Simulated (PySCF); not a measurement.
Finite-field polarisability of S⁺ (sulfur, charge +1)

[Ne] 3s2 3p3, high-spin 4S determinant. Computed with PySCF 2.14 in ANO-RCC-VTZP (5s4p2d1f, 34 functions), with the spin-free X2C one-electron Hamiltonian (Gaussian nucleus). Frozen: [Ne]. Energy changes in a uniform field (μhartree):

```json
{"axis": "x", "F (au)": "0.0043", "HF": "-98.179", "MP2": "-95.250", "CCSD": "-94.929", "CCSD(T)": "-94.819"}
{"axis": "x", "F (au)": "0.0086", "HF": "-392.757", "MP2": "-381.044", "CCSD": "-379.755", "CCSD(T)": "-379.314"}
```

(1) Derive α along x at CCSD(T) from the two fields.

(2) And the mean polarisability at each level?

The basis has no added diffuse functions, which lowers α.

Results:

(1) With ΔE = −αF²/2 − γF⁴/24, α = −(16 ΔE(F) − ΔE(2F))/(6F²) = 10.26 bohr³.

(2) HF 10.62, MP2 10.30, CCSD 10.27, CCSD(T) 10.26 bohr³.
